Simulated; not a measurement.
Results of a calculation; reference values are marked as such.
All-electron atom: Np+ in [Rn] 5f4.5 6d1 7s0.5 (fractional occupations, a model configuration).

Level of theory: scalar-relativistic Kohn-Sham, PBE, spin-unpolarised, spherical densities, finite nucleus; Fermi nuclear charge, rms radius 5.7436 fm (a radial shooting solver on a logarithmic mesh with Libxc functionals).

Energy parts (hartree):
part                       energy
total                 -28748.0535
kinetic                33915.1290
electron-nucleus      -72852.1380
Hartree                10669.8724
exchange-correlation    -480.9169

Orbitals (lengths in bohr, moments of r in powers of bohr; r(90%) holds 90 % of the orbital's charge):
orbital  occ.  eigenvalue (hartree)  r(90%)
1s          2             -4374.209  0.0249
2s          2             -821.5022  0.0882
2p          6             -680.4616  0.0862
3s          2             -208.2980   0.214
3p          6             -169.2254   0.224
3d         10             -135.7655   0.211
4s          2             -53.54954   0.450
4p          6             -40.78358   0.490
4d         10             -28.08890   0.520
4f         14             -14.70449   0.537
5s          2             -12.07990   0.921
5p          6              -8.11154    1.05
5d         10              -3.97301    1.26
6s          2              -1.98227    2.05
6p          6              -1.04672    2.60
7s        0.5              -0.32476    5.50
5f        4.5              -0.30432    2.39
6d          1              -0.25723    4.74

The highest occupied level is 6d at -7.000 eV. The density falls to 0.001 e/bohr^3 at r = 4.57 bohr. Summed over all electrons, <r^2> = 75.39 bohr^2, which gives a Langevin (diamagnetic) susceptibility term of -59.7 x 10^-6 cm^3/mol. The electron density at the nucleus is 7.466e+06 e/bohr^3 (large components only).

Time and hardware: the calculation behind this took 0.21 s on one thread (processor not recorded).
